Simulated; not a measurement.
```yaml
crystal:
  periodic: [false, false, false]
  atoms:
    - {symbol: O, position_ang: [0.708753, 1.671140, 0.890492]}
    - {symbol: C, position_ang: [0.393727, 0.123878, 0.258101]}
    - {symbol: S, position_ang: [1.893050, -1.489142, 0.867196]}
    - {symbol: C, position_ang: [-1.215054, -0.285691, 0.433454]}
    - {symbol: Si, position_ang: [-0.691372, 0.041562, -1.576426]}
    - {symbol: H, position_ang: [0.846927, 1.817557, 2.256267]}
    - {symbol: H, position_ang: [3.260874, -0.887032, -0.158818]}
    - {symbol: H, position_ang: [-2.123396, 0.704499, 1.063270]}
    - {symbol: H, position_ang: [-1.587356, -1.638841, 1.014834]}
    - {symbol: H, position_ang: [-1.377190, 1.397832, -2.494136]}
    - {symbol: H, position_ang: [-0.328233, -1.468705, -2.723893]}
basis:
  gaussian: {orbitals: def2-TZVPP, final_grid: {core_spheres: 20, valence_spheres: 16, degree: 47}}
hamiltonian: {xc: {name: BLYP}, dispersion: d3bjatm}
accuracy: high
relax: {f_tol: 0.0001, max_steps: 1}
output: {forces: true}
```

```sh
$ dft run in.yaml --threads 4 --pin off --events-out ev --progress --plain --max-ram 10444MiB
```

How does the program answer? (Estimate.)

Computed: The run did not converge.
```
Functional definition: BLYP
4945 factors; integrals over basis functions are off by at most 2.3e-9 eV
mean field evaluation 1: about -22906.8327 eV, gradient 7.8e1 eV
mean field evaluation 2: about -22626.8156 eV, gradient 2.4e2 eV
mean field evaluation 4: about -22918.3892 eV, gradient 2.8e1 eV
mean field evaluation 8: about -22921.1725 eV, gradient 9.7e0 eV
mean field evaluation 16: about -22921.4271 eV, gradient 3.2e-2 eV
mean field evaluation 32: about -22921.4272 eV, gradient 6.1e-8 eV
mean field -22921.42715195 eV, -842.3469111327 hartree, gradient 6.1e-8 eV, S^2 0.000000; 0 other end points of the search recorded, 0 dependent functions left out
reference -22921.42722545 eV, -842.3469138338 hartree; 28, 28 occupied and 233, 233 virtual orbitals, 4945 factors
relax step   1: F+E_penalty+E_count = -22922.09821630 eV  Δ(F+E_penalty+E_count) = +0.000e0 eV  max|allowed force component| = 4.969e0 eV/Å  Δτ_max = 0.0000 Å  (43 SCF iters, accepted)
Error: geometry relaxation did not converge after 1 steps: max|allowed force component| = 4.97e0 eV/Å (threshold 1.0e-4). Raise `relax.max_steps` over both its present limit and 1, loosen `relax.f_tol`, or start from a geometry closer to equilibrium. Where this run's directory can be resumed (`checkpoint.write`), a resume goes on for up to `relax.max_steps` more
```

The run that failed lasted 32 s of wall time on 4 threads of Arm Neoverse V2. The host was shared with other jobs. The program was a development build.
